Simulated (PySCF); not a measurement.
## Computed vibrations of [Sm(NCS)4]−

[Sm(NCS)4]− (singlet in the valence; each metal's 4f electrons, 5 of them, lie in its core potential, out of spins and levels). PySCF 2.14.0, RKS PBE0, Sm lcecp-1-SVP with ECP51, N def2-SVP, C def2-SVP, S def2-SVP; non-relativistic Hamiltonian with scalar-relativistic core potentials where named; density fitting; no spin-orbit coupling. Central differences of gradients.

```xyz
13

Sm    0.0000    0.0000    0.0000
N     1.3303    1.3303    1.3303
C     2.0199    2.0199    2.0199
S     2.9418    2.9418    2.9418
N    -1.3303   -1.3303    1.3303
C    -2.0199   -2.0199    2.0199
S    -2.9418   -2.9418    2.9418
N     1.3303   -1.3303   -1.3303
C     2.0199   -2.0199   -2.0199
S     2.9418   -2.9418   -2.9418
N    -1.3303    1.3303   -1.3303
C    -2.0199    2.0199   -2.0199
S    -2.9418    2.9418   -2.9418
```

Run from Python with OMP_NUM_THREADS=4. Where DIIS fails, smearing, a level shift and second-order steps follow.
It took 8.2 min on 4 threads of Intel(R) Xeon(R) Processor @ 2.50GHz (Skylake/Cascade Lake) (shared host).

Task: What are the harmonic wavenumbers and infrared intensities?

Result: Modes are labelled in Td; negative numbers are unstable modes, those under 60 cm⁻¹ near the noise; a finer grid moves soft modes by up to 10 cm⁻¹.
```
cm⁻¹  km/mol  symmetry
  19     0.0         e
  19     0.0         e
  26     1.7        t2
  26     1.7        t2
  26     1.7        t2
  82     0.0        t1
  82     0.0        t1
  82     0.0        t1
 129     7.0        t2
 129     7.0        t2
 129     7.0        t2
 130     0.0         e
 130     0.0         e
 228     0.0        a1
 252   189.0        t2
 252   189.0        t2
 252   189.0        t2
 522     0.0        t1
 522     0.0        t1
 522     0.0        t1
 524     0.0         e
 524     0.0         e
 525    26.8        t2
 525    26.8        t2
 525    26.8        t2
 935     8.2        t2
 935     8.2        t2
 935     8.2        t2
 936     0.0        a1
2129  2675.7        t2
2129  2675.7        t2
2129  2675.7        t2
2176     0.0        a1
```

Task: Is this a minimum?

Result: Yes, within the noise of the softest modes. Ideal gas at 298.15 K and 1 bar: S = 619.5 J/(mol K), Cp = 217.0 J/(mol K), H − H(0 K) = 46.6 kJ/mol (rigid rotor, harmonic modes, spin degeneracy alone, that of the 4f electrons in the core included; the modes under 60 cm⁻¹ make these uncertain).

An lcecp potential fixes the number of 4f electrons, so in runs with it no electron can move into or out of that shell.
